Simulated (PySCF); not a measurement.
Assignment exercise: C8H7F3O

Structure with atom numbers: `[OH:1][C@@H:2]([c:3]1[cH:4][cH:5][cH:6][cH:7][cH:8]1)[C:9]([F:10])([F:11])[F:12]` (H(Xn): hydrogen on atom n).

Theoretical values (PySCF 2.14.0 with density-fitted response routines): NMR shieldings at PBE0/pcSseg-1/GIAO, couplings computed with B3LYP/pcJ-1 (spin–dipole term only in couplings to heteroatoms), coordinates at the PBE0-D3(BJ)/def2-SVP level. Single conformer, in vacuum, relativity neglected, one averaged value for each set of equivalent atoms.

Referencing at the same level of theory: TMS for 13C (184.41 ppm), 1H (31.27 ppm).

**Question.** Assign these signals to the numbered atoms. 13C{1H} NMR (computed): δ 137.9, 135.0, 133.6, 133.6, 129.8 (q, J = 347.2 Hz), 75.2 (q, J = 31.8 Hz).

**Answer.** 
137.9 → C3, substituted aromatic carbon
135.0 → C6, aromatic CH: the aromatic region
133.6 → C5/C7, aromatic CH
133.6 → C4/C8, aromatic CH
129.8 → C9, CF3 carbon: 3 electronegative neighbours deshield it
75.2 → C2, sp3 CH bonded to O, on an aromatic ring: deshielded by the electronegative neighbour

C6 and C5/C7; C5/C7 and C4/C8 lie closer than the usual error of such a calculation, so a measured spectrum could show them in the other order.

**Question.** Assign these signals to the numbered atoms. 1H NMR (400 MHz, computed): δ 7.77 (m, 2H), 7.57 (m, 2H), 7.55 (m, 1H), 4.76 (q, J = 6.7 Hz, 1H), 1.50 (br s, 1H).

**Answer.** 
| δ (ppm) | atoms | environment | reason |
| --- | --- | --- | --- |
| 7.77 | H(C4)/H(C8) | hydrogen on an aromatic CH | it sits in the deshielding region of the aromatic ring current |
| 7.57 | H(C5)/H(C7) | hydrogen on an aromatic CH | – |
| 7.55 | H(C6) | hydrogen on an aromatic CH | – |
| 4.76 | H(C2) | hydrogen on an sp3 CH bonded to O, on an aromatic ring | its carbon carries O, which withdraws density |
| 1.50 | H(O1) | hydrogen on an alcohol oxygen | exchangeable; this is the value without hydrogen bonding to other molecules |

H(C5)/H(C7) and H(C6) lie closer than the usual error of such a calculation, so a measured spectrum could show them in the other order.

OH and NH positions are those of a molecule without intermolecular hydrogen bonds; in solution they move with solvent, concentration and temperature, and exchange usually removes their couplings. C–F couplings over four or more bonds (about 3 Hz to the para carbon of a fluoroarene) are left out. Common functionals overestimate the size of one-bond C–F couplings by tens of Hz; these are unscaled. Splittings below 1 Hz are ignored in the labels, and close J values are merged. Couplings among chemically equivalent protons are left out too, so labels in AA′BB′ or AA′XX′ sets are apparent multiplicities. Unscaled 3J(H,H) at this level run about 10 % above measured values. Shifts are as computed. Against solution values, carbons near 30 ppm lie about +2 ppm off and those near 130 ppm about +5 ppm. Of 1313 compounds with measured shifts, 239 miss one by over three times the rms of a fit or turn the order of signals round; such compounds aren't used in these exercises.

Wall times with 19 atoms in the input: PBE0/pcSseg-1 NMR shielding, 28 s; B3LYP/pcJ-1 indirect spin-spin coupling, 93 s. They ran on 2 threads of Intel Xeon Platinum 8375C. This isn't a like-for-like benchmark. The hosts were shared with other jobs.
